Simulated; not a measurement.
Question: These are the eigenvalues of the occupied orbitals of an atom or ion with whole-number occupations (hartree). All-electron calculation, Dirac Kohn-Sham, PBEsol, spin-unpolarised, spherical densities, point nucleus. Program: a radial shooting solver on a logarithmic mesh with Libxc functionals.

1s1/2: -3951.831
2s1/2: -748.6706
2p1/2: -722.0370
2p3/2: -602.5215
3s1/2: -204.3661
3p1/2: -192.3082
3p3/2: -164.9489
3d3/2: -145.6969
3d5/2: -140.0414
4s1/2: -67.96408
4p1/2: -62.57806
4p3/2: -55.44892
4d3/2: -46.80789
4d5/2: -45.46684
4f5/2: -34.12959
4f7/2: -33.78048
5s1/2: -30.62899
5p1/2: -28.40060
5p3/2: -26.28021
7d3/2: -9.52024
7d5/2: -9.41939

Which element is it, and in what charge state? The configuration may be excited. Open shells, if any, are shared by 2j + 1.

Answer: Z = 89, actinium, charge +25: Ac25+ in [Kr] 4d10 4f14 5s2 5p1 7d1. The list shows which subshells hold electrons but not how many an open one holds; the 1s level, -3951.8 hartree, gives Z - s = 88.9 by -(Z - s)^2/2, which with screening and relativity narrows Z to a few neighbours, and the depths of the outer levels then fix element, charge and occupations together.

Timing: the calculation behind this took 0.22 s (wall time) on one thread (processor not recorded).
